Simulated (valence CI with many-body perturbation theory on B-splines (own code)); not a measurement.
# Db XCII: calculated level list

Computed by configuration interaction combined with many-body perturbation theory (CI+MBPT): four valence electrons over a frozen Dirac-Fock core [Ne], a basis of 11 s, 11 p, 9 d, 7 f, 5 g, 2 h, 1 i functions for each j, with the one-electron correlation potential Σ1 (screened to all orders), the two-electron term Σ2, the three-electron term Σ3, Breit, model QED; selected single and double excitations, second order for the rest (own B-spline code, finite nucleus).

No measured spectrum was set against this ion. As an estimate, large intervals hold to a few tenths of a per cent, small ones and those within an open d or f shell to about a per cent.

Levels 1 to 45 of 77, with energies above the lowest level, (3s^2 3p1/2^2) J=0. "Leading %" is the weight of the configuration and term that name the level; weights of strongly mixed levels are sums over their largest components and can fall short. In the jj column 3d3/2^4 stands for four electrons in 3d with j = 3/2.

```
No.  Configuration  Term  J  E (Ry)  Leading %      g                    Leading jj
  1        3s2.3p2    3P  0    0.00         67                 3s^2 3p1/2^2 (100 %)
  2        3s2.3p2    3P  1  152.33        100  1.475      3s^2 3p1/2 3p3/2 (100 %)
  3        3s2.3p2    1D  2  153.25         66  1.136      3s^2 3p1/2 3p3/2 (100 %)
  4         3s.3p3   3P°  2  174.87         48  1.457       3s 3p1/2^2 3p3/2 (96 %)
  5         3s.3p3   1P°  1  177.24         22  1.021       3s 3p1/2^2 3p3/2 (68 %)
  6      3s2.3p.3d   3F°  2  177.58         73  0.753       3s^2 3p1/2 3d3/2 (97 %)
  7      3s2.3p.3d   3D°  1  183.89         34  0.912       3s^2 3p1/2 3d3/2 (68 %)
  8      3s.3p2.3d    3D  1  200.73         48  0.460      3s 3p1/2^2 3d3/2 (100 %)
  9      3s.3p2.3d    3D  2  201.66         30  1.080      3s 3p1/2^2 3d3/2 (100 %)
 10      3s2.3p.3d   3P°  2  209.78         48  1.265       3s^2 3p1/2 3d5/2 (99 %)
 11      3s2.3p.3d   3F°  3  210.10         46  1.082      3s^2 3p1/2 3d5/2 (100 %)
 12      3s.3p2.3d    3D  3  232.41         39  1.310      3s 3p1/2^2 3d5/2 (100 %)
 13      3s.3p2.3d    3D  2  234.16         26  1.031      3s 3p1/2^2 3d5/2 (100 %)
 14        3s2.3p2    3P  2  306.66         66  1.302           3s^2 3p3/2^2 (99 %)
 15        3s2.3p2    1S  0  308.99         66                  3s^2 3p3/2^2 (99 %)
 16         3s.3p3   3D°  2  325.75         50  1.493       3s 3p1/2 3p3/2^2 (93 %)
 17         3s.3p3   3D°  3  328.06         94  1.290       3s 3p1/2 3p3/2^2 (94 %)
 18         3s.3p3   3P°  0  328.83         76              3s 3p1/2 3p3/2^2 (76 %)
 19         3s.3p3   1D°  2  330.19         44  1.105       3s 3p1/2 3p3/2^2 (57 %)
 20         3s.3p3   3P°  1  330.61         22  1.216       3s 3p1/2 3p3/2^2 (65 %)
 21         3s.3p3   3P°  1  332.51         36  1.304       3s 3p1/2 3p3/2^2 (99 %)
 22      3s2.3p.3d   3F°  3  334.43         49  1.053       3s^2 3p3/2 3d3/2 (95 %)
 23      3s2.3p.3d   3P°  0  335.91         76              3s^2 3p3/2 3d3/2 (76 %)
 24      3s2.3p.3d   3P°  1  335.95         35  1.130       3s^2 3p3/2 3d3/2 (65 %)
 25         3s.3p3   1D°  2  336.20         33  1.039       3s^2 3p3/2 3d3/2 (51 %)
 26      3s.3p2.3d    5F  2  349.79         36  1.068   3s 3p1/2 3p3/2 3d3/2 (89 %)
 27      3s.3p2.3d    5D  0  350.33         77          3s 3p1/2 3p3/2 3d3/2 (97 %)
 28      3s.3p2.3d    5D  1  350.55         47  1.075  3s 3p1/2 3p3/2 3d3/2 (100 %)
 29      3s.3p2.3d    5F  3  351.23         39  1.092  3s 3p1/2 3p3/2 3d3/2 (100 %)
 30      3s.3p2.3d    3G  4  353.25         33  1.112   3s 3p1/2 3p3/2 3d3/2 (99 %)
 31            3p4    3P  2  353.48         32  1.250   3s 3p1/2 3p3/2 3d3/2 (50 %)
 32      3s.3p2.3d    3F  2  354.60         48  0.898   3s 3p1/2 3p3/2 3d3/2 (82 %)
 33            3p4    1S  0  355.34         35               3p1/2^2 3p3/2^2 (53 %)
 34      3s.3p2.3d    1F  3  355.86         25  1.093  3s 3p1/2 3p3/2 3d3/2 (100 %)
 35      3s.3p2.3d    3P  1  356.50         22  1.290  3s 3p1/2 3p3/2 3d3/2 (100 %)
 36      3s.3p2.3d    3G  3  356.71         28  1.050  3s 3p1/2 3p3/2 3d3/2 (100 %)
 37      3s.3p2.3d    3D  1  356.86         42  1.077  3s 3p1/2 3p3/2 3d3/2 (100 %)
 38      3s.3p2.3d    3D  2  357.47         16  1.219   3s 3p1/2 3p3/2 3d3/2 (80 %)
 39        3s2.3d2    3F  2  359.77         22  0.980   3s 3p1/2 3p3/2 3d3/2 (48 %)
 40      3s.3p2.3d    3D  1  360.36         35  0.994   3s 3p1/2 3p3/2 3d3/2 (99 %)
 41        3s2.3d2    3P  0  360.78         25                  3s^2 3d3/2^2 (39 %)
 42      3s2.3p.3d   3F°  4  361.50         99  1.222       3s^2 3p3/2 3d5/2 (99 %)
 43      3s2.3p.3d   1D°  2  362.77         45  1.192       3s^2 3p3/2 3d5/2 (99 %)
 44        3s2.3d2    3F  2  364.25         32  0.892   3s 3p1/2 3p3/2 3d3/2 (48 %)
 45      3s2.3p.3d   3D°  3  364.87         68  1.203       3s^2 3p3/2 3d5/2 (98 %)
```

The ionisation energy to 3s2.3p 2P°_1/2 of the next ion comes out as 16167 eV (NIST: 16200 ± 300 eV (theoretical)). All 77 levels together are meant to be complete up to 400.15 Ry.

Time and hardware: the run behind this needed 3.6 min of wall time on one thread of Arm Neoverse V1. The host was shared, so the time is rough.
